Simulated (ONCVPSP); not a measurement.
# How hard is this curium (Cm) ONCV potential?

Cm (Z = 96), optimised norm-conserving Vanderbilt (ONCV), made with ONCVPSP 4.0.1 (PBE, scalar-relativistic). Core [Xe] 4f14 5d10, reference 5f7 6s2 6p6 6d1 7s2. Waves: 6s+7s: rc 2.25 bohr, ncon 4, nbas 8, qcut 4.1 1/bohr, 2 projectors; 6p: rc 1.80 bohr, ncon 4, nbas 7, qcut 4.8 1/bohr, 3 projectors, debl 1.8 Ha; 6d: rc 3.95 bohr, ncon 5, nbas 10, qcut 3.6 1/bohr, 2 projectors, debl 1.6 Ha; 5f: rc 0.88 bohr, ncon 3, nbas 6, qcut 10.4 1/bohr, 2 projectors, debl 3.5 Ha. Local part: polynomial inside 0.85 bohr (lpopt 5, dvloc0 4 Ha). Core correction: none.

Task: For each optimised wave give the share of its norm inside rc, the residual kinetic energy above qcut (Ha) and the cutoffs (Ha) for errors of 10, 1, 0.1 and 0.01 mHa per electron.

Result:

| wave | norm inside rc | residual KE | 10 mHa | 1 mHa | 0.1 mHa | 0.01 mHa |
| --- | --- | --- | --- | --- | --- | --- |
| 6s | 0.969 | 3.2e-04 | 2.9 | 7.0 | 21.7 | 36.0 |
| 7s | 0.084 | 4.4e-04 | 2.6 | 7.2 | 16.5 | 42.3 |
| 6p | 0.628 | 4.6e-03 | 9.7 | 32.7 | 44.6 | 57.7 |
| p projector 2 | 0.063 | 2.3e-03 | 7.1 | 13.3 | 28.0 | 45.8 |
| p projector 3 | 0.092 | 1.1e-02 | 11.6 | 24.7 | 62.9 | 78.6 |
| 6d | 0.754 | 7.0e-06 | 3.5 | 4.7 | 5.5 | 6.8 |
| d projector 2 | 0.251 | 3.3e-04 | 4.7 | 6.0 | 8.9 | 27.1 |
| 5f | 0.290 | 2.5e-02 | 64.2 | 192.1 | 310.3 | not reached |
| f projector 2 | 0.052 | 1.2e-02 | 55.0 | 71.1 | 130.1 | 282.2 |

The occupied waves need 192 Ha and 310 Ha for 1 and 0.1 mHa. Note: ghosts flagged at negative energy: s at -424.7 eV, p at -92.7 eV, d at -142.4 eV; GHOST(+) flagged for s at 73.8 eV. A true bound ghost makes a file unfit for plane-wave use. 1 of 4 tests not solved or not reliable.

The ONCVPSP run behind this took 9 s on one thread (processor not recorded).
